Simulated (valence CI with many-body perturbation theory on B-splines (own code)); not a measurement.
## E1 transitions of Bh¹⁰²⁺

Level of theory: valence CI with perturbative core correlation (CI+MBPT): three valence electrons over a frozen Dirac-Fock core [He], radial functions for each j: 11 s, 11 p, 10 d, 8 f, 5 g, 2 h, with the one-electron correlation potential Σ1 (screened to all orders), the two-electron term Σ2, the three-electron term Σ3, Breit, model QED; selected single and double excitations, second order for the rest, scaled by the run's own slope (own B-spline code, finite nucleus).

The last digits are not significant, and no measured levels were compared; by estimate large intervals hold to a few tenths of a per cent, small ones and those within an open d or f shell to about a per cent.

Lines 101 to 150 of 585 in falling wavelength, among levels below 340860 × 10³ cm⁻¹, chosen from the strongest by gf and those to the six lowest levels. Wavelengths and rates use the calculated energies. Electric multipoles are in the length gauge, E1 and E2 with the static RPA response of the core. Weak lines are less certain than strong ones. Lines between different terms over intervals too small for the method are left out, as are lines whose strength nearly cancels.

Levels are named by their leading jj configuration (3d3/2^4 stands for four electrons in 3d with j = 3/2), which in mixed levels can hold well under half, so a name can repeat and another be missing. Letters in brackets count levels of one name in rising energy.

| λ vac (Å) | Upper | Lower | A (s⁻¹) | S (a.u.) with core polarisation | S without |
| --- | --- | --- | --- | --- | --- |
| 4.590 | (2s 2p3/2 3d3/2) J=5/2 [a] | (2s 2p3/2 3p1/2) J=3/2 [a] | 2.63e+13 | 7.53e-03 | 7.53e-03 |
| 4.578 | (2s 2p3/2 3d3/2) J=5/2 [a] | (2s 2p3/2 3p1/2) J=5/2 | 3.03e+13 | 8.60e-03 | 8.60e-03 |
| 4.576 | (2s 2p3/2 3d3/2) J=3/2 [b] | (2s 2p3/2 3p1/2) J=3/2 [b] | 2.42e+13 | 4.58e-03 | 4.58e-03 |
| 4.575 | (2s 2p3/2 3d3/2) J=3/2 [b] | (2s 2p3/2 3p1/2) J=1/2 | 3.08e+13 | 5.81e-03 | 5.81e-03 |
| 4.573 | (2s^2 3d3/2) J=3/2 | (2s^2 3p1/2) J=1/2 | 5.49e+13 | 1.04e-02 | 1.04e-02 |
| 4.569 | (2s 2p3/2 3d3/2) J=5/2 [b] | (2s 2p3/2 3p1/2) J=3/2 [b] | 5.68e+13 | 1.61e-02 | 1.61e-02 |
| 4.569 | (2p1/2^2 3d3/2) J=3/2 | (2p1/2^2 3p1/2) J=1/2 | 5.75e+13 | 1.08e-02 | 1.08e-02 |
| 4.569 | (2s 2p3/2 3d3/2) J=3/2 [a] | (2s 2p3/2 3p1/2) J=3/2 [a] | 4.56e+13 | 8.59e-03 | 8.59e-03 |
| 4.563 | (2s 2p3/2 3d3/2) J=7/2 | (2s 2p3/2 3p1/2) J=5/2 | 5.65e+13 | 2.12e-02 | 2.12e-02 |
| 4.559 | (2p1/2 2p3/2 3p3/2) J=3/2 [a] | (2p1/2 2p3/2 3s) J=3/2 [b] | 4.75e+13 | 8.90e-03 | 8.90e-03 |
| 4.557 | (2s 2p3/2 3d3/2) J=3/2 [a] | (2s 2p3/2 3p1/2) J=5/2 | 1.19e+13 | 2.22e-03 | 2.22e-03 |
| 4.555 | (2s 2p1/2 3p3/2) J=3/2 [b] | (2s 2p1/2 3s) J=1/2 [b] | 4.21e+13 | 7.86e-03 | 7.86e-03 |
| 4.555 | (2p1/2 2p3/2 3d3/2) J=5/2 [a] | (2p1/2 2p3/2 3p1/2) J=5/2 | 1.53e+13 | 4.29e-03 | 4.29e-03 |
| 4.549 | (2s 2p1/2 3d3/2) J=3/2 [a] | (2s 2p1/2 3p1/2) J=1/2 [a] | 5.48e+13 | 1.02e-02 | 1.02e-02 |
| 4.549 | (2p1/2 2p3/2 3p3/2) J=1/2 [a] | (2p1/2 2p3/2 3s) J=1/2 | 4.81e+13 | 4.47e-03 | 4.47e-03 |
| 4.547 | (2s 2p1/2 3p3/2) J=1/2 | (2s 2p1/2 3s) J=1/2 [b] | 6.27e+13 | 5.82e-03 | 5.82e-03 |
| 4.546 | (2p1/2 2p3/2 3d3/2) J=5/2 [a] | (2p1/2 2p3/2 3p1/2) J=3/2 [a] | 4.27e+13 | 1.19e-02 | 1.19e-02 |
| 4.545 | (2p1/2 2p3/2 3p3/2) J=3/2 [a] | (2p1/2 2p3/2 3s) J=1/2 | 1.58e+13 | 2.93e-03 | 2.93e-03 |
| 4.544 | (2s 2p3/2 3d3/2) J=1/2 [a] | (2s 2p3/2 3p1/2) J=3/2 [a] | 5.88e+13 | 5.45e-03 | 5.45e-03 |
| 4.543 | (2s 2p3/2 3p3/2) J=3/2 [a] | (2s 2p3/2 3s) J=3/2 [a] | 6.36e+13 | 1.18e-02 | 1.18e-02 |
| 4.541 | (2s 2p1/2 3d3/2) J=5/2 | (2s 2p1/2 3p1/2) J=3/2 | 5.78e+13 | 1.60e-02 | 1.60e-02 |
| 4.538 | (2p1/2 2p3/2 3d3/2) J=3/2 [a] | (2p1/2 2p3/2 3p1/2) J=3/2 [a] | 2.09e+13 | 3.86e-03 | 3.86e-03 |
| 4.538 | (2s 2p3/2 3d3/2) J=1/2 [b] | (2s 2p3/2 3p1/2) J=1/2 | 5.00e+13 | 4.61e-03 | 4.61e-03 |
| 4.535 | (2p1/2 2p3/2 3p3/2) J=7/2 | (2p1/2 2p3/2 3s) J=5/2 | 8.10e+13 | 2.98e-02 | 2.98e-02 |
| 4.534 | (2p1/2 2p3/2 3d3/2) J=3/2 [a] | (2p1/2 2p3/2 3p1/2) J=1/2 | 3.25e+13 | 5.98e-03 | 5.98e-03 |
| 4.533 | (2p1/2 2p3/2 3d3/2) J=7/2 | (2p1/2 2p3/2 3p1/2) J=5/2 | 5.87e+13 | 2.16e-02 | 2.16e-02 |
| 4.528 | (2p1/2 2p3/2 3p3/2) J=5/2 [a] | (2p1/2 2p3/2 3s) J=3/2 [a] | 7.93e+13 | 2.18e-02 | 2.18e-02 |
| 4.523 | (2s 2p3/2 3p3/2) J=5/2 [b] | (2s 2p3/2 3s) J=3/2 [b] | 7.52e+13 | 2.06e-02 | 2.06e-02 |
| 4.508 | (2p1/2 2p3/2 3d3/2) J=1/2 [a] | (2p1/2 2p3/2 3p1/2) J=1/2 | 5.30e+13 | 4.80e-03 | 4.80e-03 |
| 4.507 | (2s 2p1/2 3d3/2) J=3/2 [b] | (2s 2p1/2 3p1/2) J=3/2 | 2.52e+13 | 4.55e-03 | 4.55e-03 |
| 4.500 | (2p1/2^2 3p3/2) J=3/2 | (2p1/2^2 3s) J=1/2 | 8.20e+13 | 1.48e-02 | 1.48e-02 |
| 4.497 | (2p1/2 2p3/2 3d3/2) J=5/2 [b] | (2p1/2 2p3/2 3p1/2) J=5/2 | 1.64e+13 | 4.43e-03 | 4.43e-03 |
| 4.491 | (2s 2p3/2 3p3/2) J=5/2 [a] | (2s 2p3/2 3s) J=3/2 [a] | 3.48e+13 | 9.34e-03 | 9.34e-03 |
| 4.491 | (2s 2p3/2 3p3/2) J=7/2 | (2s 2p3/2 3s) J=5/2 | 8.43e+13 | 3.01e-02 | 3.01e-02 |
| 4.488 | (2p1/2 2p3/2 3d3/2) J=3/2 [b] | (2p1/2 2p3/2 3p1/2) J=5/2 | 1.25e+13 | 2.23e-03 | 2.23e-03 |
| 4.480 | (2p1/2 2p3/2 3p3/2) J=3/2 [b] | (2p1/2 2p3/2 3s) J=3/2 [b] | 1.58e+13 | 2.81e-03 | 2.81e-03 |
| 4.479 | (2p1/2 2p3/2 3d3/2) J=3/2 [b] | (2p1/2 2p3/2 3p1/2) J=3/2 [a] | 1.22e+13 | 2.17e-03 | 2.17e-03 |
| 4.474 | (2s 2p3/2 3p3/2) J=1/2 [a] | (2s 2p3/2 3s) J=3/2 [a] | 6.94e+13 | 6.13e-03 | 6.14e-03 |
| 4.473 | (2p1/2 2p3/2 3p3/2) J=5/2 [b] | (2p1/2 2p3/2 3s) J=3/2 [b] | 4.14e+13 | 1.10e-02 | 1.10e-02 |
| 4.469 | (2s 2p3/2 3p3/2) J=3/2 [b] | (2s 2p3/2 3s) J=3/2 [b] | 3.86e+13 | 6.80e-03 | 6.80e-03 |
| 4.466 | (2p1/2 2p3/2 3p3/2) J=3/2 [b] | (2p1/2 2p3/2 3s) J=1/2 | 3.02e+13 | 5.31e-03 | 5.31e-03 |
| 4.463 | (2s 2p1/2 3p3/2) J=3/2 [a] | (2s 2p1/2 3s) J=1/2 [a] | 7.77e+13 | 1.36e-02 | 1.36e-02 |
| 4.460 | (2s^2 3p3/2) J=3/2 | (2s^2 3s) J=1/2 | 8.61e+13 | 1.51e-02 | 1.51e-02 |
| 4.458 | (2s 2p1/2 3p3/2) J=5/2 | (2s 2p1/2 3s) J=3/2 | 8.59e+13 | 2.25e-02 | 2.25e-02 |
| 4.457 | (2s 2p3/2 3p3/2) J=3/2 [a] | (2s 2p3/2 3s) J=5/2 | 1.73e+13 | 3.02e-03 | 3.02e-03 |
| 4.449 | (2p1/2 2p3/2 3p3/2) J=5/2 [b] | (2p1/2 2p3/2 3s) J=5/2 | 4.24e+13 | 1.10e-02 | 1.10e-02 |
| 4.440 | (2s 2p1/2 3p3/2) J=3/2 [b] | (2s 2p1/2 3s) J=3/2 | 3.89e+13 | 6.73e-03 | 6.73e-03 |
| 4.438 | (2p1/2 2p3/2 3p3/2) J=3/2 [b] | (2p1/2 2p3/2 3s) J=3/2 [a] | 3.45e+13 | 5.96e-03 | 5.96e-03 |
| 4.437 | (2s 2p3/2 3p3/2) J=3/2 [b] | (2s 2p3/2 3s) J=1/2 | 4.55e+13 | 7.84e-03 | 7.84e-03 |
| 4.425 | (2s 2p3/2 3p3/2) J=1/2 [b] | (2s 2p3/2 3s) J=1/2 | 6.65e+13 | 5.69e-03 | 5.69e-03 |

The calculation behind this took 99 s (wall time) on one thread of Arm Neoverse V1. The host was shared, so the time is rough.
